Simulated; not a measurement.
Values are calculated unless marked as measured or tabulated.
All-electron atom: No0.25+ in [Rn] 5f12.75 6d1 7s2 (fractional occupations, a model configuration).

Level of theory: Dirac Kohn-Sham, LDA (Slater exchange, Perdew-Wang correlation), spin-unpolarised, spherical densities, point nucleus; open shells are shared between the two j in proportion to 2j + 1 (a radial shooting solver on a logarithmic mesh with Libxc functionals).

Energy parts (eV):
| part | energy |
|---|---|
| total | -1001209.04 |
| kinetic | 1319516.77 |
| electron-nucleus | -2672291.62 |
| Hartree | 366957.36 |
| exchange-correlation | -15391.55 |

Orbitals (lengths in bohr, moments of r in powers of bohr; <r^-3> diverges for s and p1/2; r(max) is where P^2 peaks):
1s1/2: occ. 2; eigenvalue (eV) -149899.9; r(max) 0.006600; <r^2> 0.0001918; <r^4> 1.098e-07; small-component weight 1.64e-01
2s1/2: occ. 2; eigenvalue (eV) -29166.26; r(max) 0.04104; <r^2> 0.002777; <r^4> 0.00001407; small-component weight 3.94e-02
2p1/2: occ. 2; eigenvalue (eV) -28199.13; r(max) 0.02830; <r^2> 0.001865; <r^4> 7.778e-06; small-component weight 3.96e-02
2p3/2: occ. 4; eigenvalue (eV) -21706.23; r(max) 0.03865; <r^2> 0.003021; <r^4> 0.00001800; <r^-3> 51720; small-component weight 3.18e-02
3s1/2: occ. 2; eigenvalue (eV) -7597.080; r(max) 0.1168; <r^2> 0.01811; <r^4> 0.0005012; small-component weight 1.37e-02
3p1/2: occ. 2; eigenvalue (eV) -7160.896; r(max) 0.1074; <r^2> 0.01609; <r^4> 0.0004171; small-component weight 1.37e-02
3p3/2: occ. 4; eigenvalue (eV) -5624.609; r(max) 0.1277; <r^2> 0.02211; <r^4> 0.0007657; <r^-3> 13430; small-component weight 1.14e-02
3d3/2: occ. 4; eigenvalue (eV) -4969.400; r(max) 0.09729; <r^2> 0.01636; <r^4> 0.0004712; <r^-3> 2417; small-component weight 1.13e-02
3d5/2: occ. 6; eigenvalue (eV) -4679.541; r(max) 0.1025; <r^2> 0.01793; <r^4> 0.0005555; <r^-3> 1738; small-component weight 1.07e-02
4s1/2: occ. 2; eigenvalue (eV) -2049.363; r(max) 0.2588; <r^2> 0.08233; <r^4> 0.009702; small-component weight 5.18e-03
4p1/2: occ. 2; eigenvalue (eV) -1847.920; r(max) 0.2540; <r^2> 0.08111; <r^4> 0.009635; small-component weight 5.07e-03
4p3/2: occ. 4; eigenvalue (eV) -1426.871; r(max) 0.2922; <r^2> 0.1066; <r^4> 0.01646; <r^-3> 3750; small-component weight 4.18e-03
4d3/2: occ. 4; eigenvalue (eV) -1118.083; r(max) 0.2785; <r^2> 0.1032; <r^4> 0.01626; <r^-3> 648.1; small-component weight 3.96e-03
4d5/2: occ. 6; eigenvalue (eV) -1044.431; r(max) 0.2890; <r^2> 0.1108; <r^4> 0.01868; <r^-3> 451.3; small-component weight 3.76e-03
4f5/2: occ. 6; eigenvalue (eV) -637.1201; r(max) 0.2398; <r^2> 0.09907; <r^4> 0.01692; <r^-3> 118.3; small-component weight 3.42e-03
4f7/2: occ. 8; eigenvalue (eV) -616.4104; r(max) 0.2443; <r^2> 0.1025; <r^4> 0.01805; <r^-3> 109.0; small-component weight 3.34e-03
5s1/2: occ. 2; eigenvalue (eV) -480.9737; r(max) 0.5237; <r^2> 0.3323; <r^4> 0.1541; small-component weight 1.84e-03
5p1/2: occ. 2; eigenvalue (eV) -397.0293; r(max) 0.5336; <r^2> 0.3529; <r^4> 0.1768; small-component weight 1.73e-03
5p3/2: occ. 4; eigenvalue (eV) -285.2815; r(max) 0.6092; <r^2> 0.4647; <r^4> 0.3073; <r^-3> 987.8; small-component weight 1.38e-03
5d3/2: occ. 4; eigenvalue (eV) -164.8413; r(max) 0.6417; <r^2> 0.5552; <r^4> 0.4617; <r^-3> 147.6; small-component weight 1.15e-03
5d5/2: occ. 6; eigenvalue (eV) -148.4490; r(max) 0.6651; <r^2> 0.6005; <r^4> 0.5416; <r^-3> 100.5; small-component weight 1.08e-03
6s1/2: occ. 2; eigenvalue (eV) -71.2685; r(max) 1.091; <r^2> 1.592; <r^4> 3.655; small-component weight 4.52e-04
6p1/2: occ. 2; eigenvalue (eV) -45.7874; r(max) 1.176; <r^2> 1.972; <r^4> 5.834; small-component weight 3.64e-04
6p3/2: occ. 4; eigenvalue (eV) -28.1423; r(max) 1.397; <r^2> 2.915; <r^4> 13.09; <r^-3> 142.3; small-component weight 2.45e-04
5f5/2: occ. 5.46429; eigenvalue (eV) -15.2574; r(max) 0.7732; <r^2> 1.210; <r^4> 3.116; <r^-3> 14.92; small-component weight 6.12e-04
5f7/2: occ. 7.28571; eigenvalue (eV) -12.7780; r(max) 0.7898; <r^2> 1.306; <r^4> 3.758; <r^-3> 13.25; small-component weight 5.79e-04
7s1/2: occ. 2; eigenvalue (eV) -6.8693; r(max) 2.871; <r^2> 12.90; <r^4> 259.2; small-component weight 5.08e-05
6d3/2: occ. 0.4; eigenvalue (eV) -3.8605; r(max) 1.978; <r^2> 9.230; <r^4> 175.5; <r^-3> 7.435; small-component weight 8.09e-05
6d5/2: occ. 0.6; eigenvalue (eV) -3.1012; r(max) 2.142; <r^2> 11.24; <r^4> 264.1; <r^-3> 4.357; small-component weight 6.58e-05

The highest occupied level is 6d5/2 at -3.101 eV. Summed over all electrons, <r^2> = 83.80 bohr^2, which gives a Langevin (diamagnetic) susceptibility term of -66.4 x 10^-6 cm^3/mol.

Run on one thread of a shared host, so times are rough (Intel(R) Xeon(R) Platinum 8375C CPU @ 2.90GHz): 0.25 s of CPU time, 0.25 s wall, 16 iterations on 2728 mesh points.
